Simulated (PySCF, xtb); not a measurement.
Al(H)(Cl)2(HOMe) (CH5AlCl2O), SMILES OC.[Cl][AlH][Cl] (of its parts, which are bonded in the computed structure), neutral, multiplicity 1.

Harmonic wavenumbers (cm⁻¹) from GFN2-xTB in xtb at its own minimum, in rising order: 32, 76, 109, 122, 170, 188, 318, 408, 443, 565, 586, 630, 1015, 1040, 1130, 1250, 1401, 1458, 1460, 1846, 3000, 3001, 3052, 3479.

**Question.** What does PySCF with B3LYP-D3(BJ)/def2-SVP give at its own minimum? (An estimate is asked for; the answer gives what the named calculation found.)

**Answer.** 61, 112, 125, 145, 217, 254, 430, 445, 532, 563, 615, 682, 1028, 1102, 1173, 1338, 1464, 1470, 1477, 1992, 3060, 3166, 3185, 3724. Paired by order, the mean absolute difference is 66 cm⁻¹ and the zero-point energies are 38.3 and 40.5 kcal/mol.
